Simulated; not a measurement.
C₄H₆MoO₄S₄⁻, that is cis-MoO2(S2COMe)2 with one electron more. The state is a doublet with charge -1. Geometry PBE-D4/def2-SVP, that of the neutral singlet; atoms count from 1.

```xyz
19

Mo    1.7210    1.2259   -0.0756
O     3.3407    1.0582   -0.5686
O     1.5928    2.6633    0.8324
S     1.1744   -1.3542   -0.7675
C     1.2022   -1.5833    0.9023
O     1.0305   -2.8015    1.3976
C     1.0801   -3.0014    2.8190
S     1.4354   -0.2042    1.9394
H     0.9553   -4.0874    2.9735
H     2.0558   -2.6640    3.2249
H     0.2611   -2.4458    3.3198
S     0.8892    1.7213   -2.3450
C    -0.7485    1.5873   -1.7768
O    -1.6745    1.8442   -2.6910
C    -3.0566    1.7422   -2.3141
S    -1.0520    1.1409   -0.1800
H    -3.6325    1.9924   -3.2223
H    -3.2888    0.7125   -1.9731
H    -3.2858    2.4537   -1.4949
```

In the def2 sets Mo takes a core potential; there is no spin–orbit coupling. Single mean-field runs in def2-TZVP are fitted with def2-universal-jkfit.

Estimate the Mulliken populations from the PBE0/def2-TZVP orbitals of the program.


```tsv
atom	charge (e)	spin (α − β)	d electrons
Mo1	0.96	0.67	4.06
O2	-0.61	0.09	–
O3	-0.61	0.10	–
S4	-0.29	0.01	–
C5	0.29	0.01	–
O6	-0.19	0.00	–
C7	-0.24	0.00	–
S8	-0.35	0.04	–
H9	0.12	0.00	–
H10	0.14	0.00	–
H11	0.14	0.00	–
S12	-0.33	0.03	–
C13	0.30	0.02	–
O14	-0.19	0.00	–
C15	-0.23	0.00	–
S16	-0.31	0.01	–
H17	0.12	0.00	–
H18	0.14	0.00	–
H19	0.14	0.00	–
```
Mulliken values depend strongly on the basis.

Where does the spin sit?

Summed by element: Mo 0.67, O 0.20, S 0.10, C 0.03, H 0.01, of 1 unpaired in all. Largest on single atoms: Mo1 0.67, O3 0.10, O2 0.09.

And the Mayer bond orders between heavy atoms (over 0.3)?

Mo1–O2 1.84 (1.70 Å); Mo1–O3 1.82 (1.71 Å); Mo1–S4 0.47 (2.73 Å); Mo1–S8 0.61 (2.49 Å); Mo1–S12 0.68 (2.47 Å); Mo1–S16 0.41 (2.78 Å); S4–C5 1.48 (1.69 Å); C5–O6 1.17 (1.33 Å); C5–S8 1.30 (1.74 Å); O6–C7 0.92 (1.44 Å); S12–C13 1.29 (1.74 Å); C13–O14 1.17 (1.33 Å); C13–S16 1.47 (1.69 Å); O14–C15 0.92 (1.44 Å).
